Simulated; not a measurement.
Ideal-gas functions of CH3AlOS (`[AlH2][O]C=S`) at 600 K and 1 bar, from a frequency run at PBE0-D4/def2-TZVP.

Molar mass 90.08 g/mol, point group Cs (symmetry number 1), electronic degeneracy 1, moments of inertia 10.591, 294.632, 305.223 u Å². Harmonic wavenumbers (cm⁻¹, unscaled): 62, 116, 173, 381, 537, 609, 746, 785, 941, 1048, 1308, 1422, 1962, 2001, 3046.

Use S(trans) = R[1.5 ln M + 2.5 ln T − 1.1517]; rotational temperatures θ = 24.2544 K / I; S(rot) = R[ln(√π/σ · √(T³/θAθBθC)) + 1.5]; for each mode x = 1.438777 ν̃/T, S = R[x/(eˣ − 1) − ln(1 − e⁻ˣ)] and H = RT x/(eˣ − 1); 1 cm⁻¹ = 0.0119627 kJ/mol; R = 8.31446 J/(mol·K).

Q: By hand: the entropy, in J/(mol·K).

A: Translation 179.5. Rotation: θ = 2.2901, 0.0823, 0.0795 K, giving 114.5. Vibration, mode by mode: 24.17, 18.98, 15.69, 9.35, 6.76, 5.87, 4.51, 4.18, 3.11, 2.54, 1.55, 1.25, 0.43, 0.40, 0.05, in all 98.8. Electronic 0.0. Sum 392.8 J/(mol·K).

Q: By hand: H − E and G − E in kJ/mol, counted from the electronic energy.

A: Zero-point energy ½ × 15137 × 0.0119627 = 90.5; thermal vibration 28.3; translation, rotation and pV give 4 RT = 20.0. H − E = 138.8 kJ/mol, and G − E = 138.8 − 600 × 392.8/1000 = -96.9 kJ/mol.

Vibration gives 25 % of the entropy, 43.1 J/(mol·K) of it from the modes under 150 cm⁻¹: soft modes count most, and the harmonic formula is weakest for them. The sum counts one conformer and one mirror image; others add a mixing term.

Wall times of runs on this molecule (7 atoms): PBE0-D4/def2-TZVP relaxation, 11 s; PBE0-D4/def2-TZVP vibrational analysis, 33 s. They ran on 2 threads of AMD EPYC 9R45. The hosts were shared, and the program was a development build.
